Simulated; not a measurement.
Results of a calculation; reference values are marked as such.
These are the eigenvalues of the occupied orbitals of an atom or ion with whole-number occupations (hartree). Code: a radial shooting solver on a logarithmic mesh with Libxc functionals. Model: Dirac Kohn-Sham, OLYP, spin-unpolarised, spherical densities, finite nucleus; Fermi nuclear charge, rms radius of each element as measured or else 0.836 A^(1/3) + 0.57 fm.

| orbital | eigenvalue |
|---|---|
| 1s1/2 | -7382.789 |
| 2s1/2 | -1513.766 |
| 2p1/2 | -1478.785 |
| 2p3/2 | -1037.463 |
| 3s1/2 | -407.3331 |
| 3p1/2 | -389.4060 |
| 3p3/2 | -282.3590 |
| 3d3/2 | -253.5024 |
| 3d5/2 | -235.6305 |
| 4s1/2 | -117.3508 |
| 4p1/2 | -108.3894 |
| 4p3/2 | -77.69704 |
| 4d3/2 | -63.60153 |
| 4d5/2 | -58.74135 |
| 4f5/2 | -40.25402 |
| 4f7/2 | -38.81428 |
| 5s1/2 | -30.94393 |
| 5p1/2 | -26.86875 |
| 5p3/2 | -17.95478 |
| 5d3/2 | -11.98012 |
| 5d5/2 | -10.73339 |
| 6s1/2 | -5.82255 |
| 6p1/2 | -4.30960 |
| 5f5/2 | -3.64021 |
| 5f7/2 | -3.36794 |
| 6p3/2 | -2.36975 |
| 6d3/2 | -0.62991 |
| 7s1/2 | -0.48050 |
| 6d5/2 | -0.47146 |
| 7p1/2 | -0.17272 |

Which element is it, and in what charge state? The configuration may be excited. Open shells, if any, fill j = l - 1/2 first.

Answer. Z = 114, flerovium, charge 0: Fl in [Rn] 5f14 6d10 7s2 7p2. The list shows which subshells hold electrons but not how many an open one holds; the 1s level, -7382.8 hartree, gives Z - s = 121.5 by -(Z - s)^2/2, which with screening and relativity narrows Z to a few neighbours, and the depths of the outer levels then fix element, charge and occupations together.

Run time: the calculation behind this took 0.22 s on one thread (processor not recorded).
